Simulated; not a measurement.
Input file for `C[SiH](N)[GaH2]`:

```yaml
crystal:
  periodic: [false, false, false]
  atoms:
    - {symbol: C, position_ang: [-0.624327, 1.576338, -0.404620]}
    - {symbol: Si, position_ang: [-0.130556, -0.004634, 0.471484]}
    - {symbol: N, position_ang: [1.544228, 0.103716, 0.895958]}
    - {symbol: Ga, position_ang: [-0.421088, -1.999646, -0.856873]}
    - {symbol: H, position_ang: [-1.684156, 1.552765, -0.670181]}
    - {symbol: H, position_ang: [-0.463537, 2.442061, 0.244616]}
    - {symbol: H, position_ang: [-0.041838, 1.724250, -1.316284]}
    - {symbol: H, position_ang: [-1.053552, -0.127571, 1.654107]}
    - {symbol: H, position_ang: [2.050873, -0.738821, 1.115252]}
    - {symbol: H, position_ang: [1.867991, 0.867656, 1.469879]}
    - {symbol: H, position_ang: [-1.637312, -2.188932, -1.843051]}
    - {symbol: H, position_ang: [0.593264, -3.207182, -0.760267]}
basis:
  gaussian: {orbitals: def2-TZVPP}
correlation: {method: ccsd_t}
output: {orbitals: {seedname: orbitals}}
```

```sh
$ dft run in.yaml --threads 4 --pin off --events-out ev --progress --plain --max-ram 10444MiB
```

Output of the program, abridged:

```
Functional definition: HF
1544 factors; integrals over basis functions are off by at most 1.1e-3 eV
mean field evaluation 1: about -62832.9696 eV, gradient 4.1e1 eV
mean field evaluation 2: about -62833.1182 eV, gradient 4.2e1 eV
mean field evaluation 4: about -62837.2395 eV, gradient 3.9e0 eV
mean field evaluation 8: about -62837.3012 eV, gradient 3.0e-1 eV
mean field -62837.30145161 eV, -2309.2282356939 hartree, gradient 8.1e-6 eV, S^2 0.000000; 0 other end points of the search recorded, 0 dependent functions left out
16 core orbitals not correlated: weight in the atoms' cores, before any rotation towards them, 1.000 or more for the frozen orbitals, at most 0.000 for the correlated occupied ones
reference -62837.30145161 eV, -2309.2282356939 hartree; 17, 17 occupied and 231, 231 virtual orbitals, 1544 factors
second order -20.47394072 eV of doubles, -0.00000000 eV of singles
cycle   1  -20.89407326 eV  change   -4.2e-1 eV  update   1.1e-1
cycle   2  -21.53785028 eV  change   -6.4e-1 eV  update   3.3e-2
cycle   3  -21.64212851 eV  change   -1.0e-1 eV  update   1.5e-2
cycle   4  -21.63516146 eV  change    7.0e-3 eV  update   3.6e-3
cycle   5  -21.63427367 eV  change    8.9e-4 eV  update   1.4e-3
cycle   6  -21.63415006 eV  change    1.2e-4 eV  update   3.9e-4
cycle   7  -21.63399223 eV  change    1.6e-4 eV  update   1.5e-4
cycle   8  -21.63398714 eV  change    5.1e-6 eV  update   5.3e-5
cycle   9  -21.63399892 eV  change   -1.2e-5 eV  update   2.2e-5
perturbative correction -0.81988483 eV, -0.0301302116 hartree
Total energy: -62859.75533535 eV, -2310.0534007017 hartree
```

Run time 3.9 min (4 threads of an Arm Neoverse V1 on a shared host); peak host memory 6.2 GiB.

Correlation energy per correlated electron: -0.660 eV. T1 diagnostic: 0.0119.
